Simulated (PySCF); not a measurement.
C3H6FNSi. Atoms are numbered in the order given.

```xyz
12

F     -0.4376    -2.5406     0.0000
C      0.5705    -1.6552     0.0000
C      0.3538    -0.3446     0.0000
C      1.3608     0.8078     0.0000
N      0.3716     1.8939     0.0000
Si    -1.0504     0.8957     0.0000
H      1.5481    -2.1547     0.0000
H      2.0171     0.8026    -0.8955
H      2.0171     0.8026     0.8955
H      0.6417     2.8677     0.0000
H     -1.9463     0.9512     1.2000
H     -1.9463     0.9512    -1.2000
```
Charge 0, spin multiplicity 1.

Geometry: r2SCAN-D4/def2-SVP. The structure was generated by enumeration; whether it is a known compound was not checked.

Method: PBE/def2-TZVP (PySCF).

ESP charges are fitted to the potential on shells at 1.4 to 2.0 van der Waals radii. Atomic charges (e):

```json
[
 {"atom": "F1", "meta-Löwdin": "-0.24", "ESP fit": "-0.12", "Löwdin": "0.19", "IAO": "-0.25"},
 {"atom": "C2", "meta-Löwdin": "0.15", "ESP fit": "-0.03", "Löwdin": "-0.29", "IAO": "0.14"},
 {"atom": "C3", "meta-Löwdin": "-0.27", "ESP fit": "-0.10", "Löwdin": "-0.25", "IAO": "-0.33"},
 {"atom": "C4", "meta-Löwdin": "-0.10", "ESP fit": "-0.20", "Löwdin": "-0.27", "IAO": "-0.14"},
 {"atom": "N5", "meta-Löwdin": "-0.57", "ESP fit": "-0.54", "Löwdin": "-0.07", "IAO": "-0.67"},
 {"atom": "Si6", "meta-Löwdin": "0.69", "ESP fit": "0.46", "Löwdin": "0.24", "IAO": "0.86"},
 {"atom": "H7", "meta-Löwdin": "0.12", "ESP fit": "0.15", "Löwdin": "0.13", "IAO": "0.15"},
 {"atom": "H8", "meta-Löwdin": "0.10", "ESP fit": "0.12", "Löwdin": "0.12", "IAO": "0.13"},
 {"atom": "H9", "meta-Löwdin": "0.10", "ESP fit": "0.12", "Löwdin": "0.12", "IAO": "0.13"},
 {"atom": "H10", "meta-Löwdin": "0.23", "ESP fit": "0.33", "Löwdin": "0.15", "IAO": "0.26"},
 {"atom": "H11", "meta-Löwdin": "-0.11", "ESP fit": "-0.09", "Löwdin": "-0.04", "IAO": "-0.14"},
 {"atom": "H12", "meta-Löwdin": "-0.11", "ESP fit": "-0.09", "Löwdin": "-0.04", "IAO": "-0.14"}
]
```

Computed Mayer and Wiberg (Löwdin basis) orders of the bonds:
```csv
bond,Mayer,Wiberg
F1–C2,1.13,1.77
C2–C3,1.72,2.04
C3–C4,0.93,1.14
C4–N5,1.04,1.33
C3–Si6,0.99,1.01
N5–Si6,1.16,1.39
C2–H7,0.99,0.87
C4–H8,0.93,0.87
C4–H9,0.93,0.87
N5–H10,0.91,0.94
Si6–H11,0.90,0.93
Si6–H12,0.90,0.93
```
